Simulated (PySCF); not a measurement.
Isomers of C2H11FSSi3.

All values: PBE0/pcSseg-1 (PySCF) at GFN2-xTB geometries, gas phase, one conformer each.

Question: Rank by the highest IAO charge on any atom, lowest value first.
A. `[CH3:1][SiH2:2][S:3][CH2:4][Si@@H:5]([F:6])[SiH3:7]` with C1–Si2–S3–C4 177°, Si2–S3–C4–Si5 180°, S3–C4–Si5–F6 174°
B. `[CH3:1][SiH2:2][S:3][Si@@H:4]([SiH3:5])[CH2:6][F:7]` with C1–Si2–S3–Si4 -177°, Si2–S3–Si4–Si5 74°, S3–Si4–C6–F7 -174°
C. `[CH3:1][C@@H:2]([F:3])[SiH2:4][Si@H:5]([SiH3:6])[SH:7]` with C1–C2–Si4–Si5 -151°, C2–Si4–Si5–Si6 -35°, Si4–Si5–S7–H -174°
D. `[CH3:1][SiH2:2][CH2:3][S:4][Si@@H:5]([F:6])[SiH3:7]` with C1–Si2–C3–S4 62°, Si2–C3–S4–Si5 178°, C3–S4–Si5–F6 49°

Answer: C (+0.459 e), B (+0.715 e), D (+0.845 e), A (+0.959 e).

Question: Rank by the highest Hirshfeld charge on any atom, highest value first.
A. `[CH3:1][C@@H:2]([F:3])[SiH2:4][Si@H:5]([SiH3:6])[SH:7]` with C1–C2–Si4–Si5 -151°, C2–Si4–Si5–Si6 -35°, Si4–Si5–S7–H -174°
B. `[CH3:1][SiH2:2][CH2:3][S:4][Si@@H:5]([F:6])[SiH3:7]` with C1–Si2–C3–S4 62°, Si2–C3–S4–Si5 178°, C3–S4–Si5–F6 49°
C. `[CH3:1][SiH2:2][S:3][Si@@H:4]([SiH3:5])[CH2:6][F:7]` with C1–Si2–S3–Si4 -177°, Si2–S3–Si4–Si5 74°, S3–Si4–C6–F7 -174°

Answer: B (+0.347 e), C (+0.328 e), A (+0.243 e).

Question: Rank by HOMO–LUMO gap, highest first.
A. `[CH3:1][C@@H:2]([F:3])[SiH2:4][Si@H:5]([SiH3:6])[SH:7]` with C1–C2–Si4–Si5 -151°, C2–Si4–Si5–Si6 -35°, Si4–Si5–S7–H -174°
B. `[CH3:1][SiH2:2][S:3][Si@@H:4]([SiH3:5])[CH2:6][F:7]` with C1–Si2–S3–Si4 -177°, Si2–S3–Si4–Si5 74°, S3–Si4–C6–F7 -174°
C. `[CH3:1][SiH2:2][CH2:3][S:4][Si@@H:5]([F:6])[SiH3:7]` with C1–Si2–C3–S4 62°, Si2–C3–S4–Si5 178°, C3–S4–Si5–F6 49°

Answer: B (6.71 eV), C (6.41 eV), A (6.14 eV).

All values together:

```csv
SMILES,μ (D),HOMO (eV),LUMO (eV),lowest IAO charge (e),highest IAO charge (e),lowest Hirshfeld charge (e),highest Hirshfeld charge (e)
C[SiH2]CS[Si@@H](F)[SiH3],0.43,-7.13,-0.71,-0.717 (C),+0.845 (Si),-0.212 (C/F),+0.347 (Si)
C[SiH2]SC[Si@@H](F)[SiH3],2.04,-6.96,-0.66,-0.717 (C),+0.959 (Si),-0.217 (F),+0.356 (Si)
C[C@@H](F)[SiH2][Si@H]([SiH3])S,1.36,-7.11,-0.96,-0.428 (C),+0.459 (Si),-0.164 (S),+0.243 (Si)
C[SiH2]S[Si@@H]([SiH3])CF,2.28,-7.22,-0.51,-0.713 (C),+0.715 (Si),-0.206 (C),+0.328 (Si)
```

Conformers: `[CH3:1][SiH2:2][CH2:3][S:4][Si@@H:5]([F:6])[SiH3:7]` with C1–Si2–C3–S4 62°, Si2–C3–S4–Si5 178°, C3–S4–Si5–F6 49°; `[CH3:1][SiH2:2][S:3][CH2:4][Si@@H:5]([F:6])[SiH3:7]` with C1–Si2–S3–C4 177°, Si2–S3–C4–Si5 180°, S3–C4–Si5–F6 174°; `[CH3:1][C@@H:2]([F:3])[SiH2:4][Si@H:5]([SiH3:6])[SH:7]` with C1–C2–Si4–Si5 -151°, C2–Si4–Si5–Si6 -35°, Si4–Si5–S7–H -174°; `[CH3:1][SiH2:2][S:3][Si@@H:4]([SiH3:5])[CH2:6][F:7]` with C1–Si2–S3–Si4 -177°, Si2–S3–Si4–Si5 74°, S3–Si4–C6–F7 -174°.

Timing: 4 timed runs behind this (PBE0/pcSseg-1 NMR shielding; inputs of 18 atoms) took 60 to 79 s of wall time each, on one thread of Arm Neoverse N1. The hosts were shared with other jobs, which can slow a run.
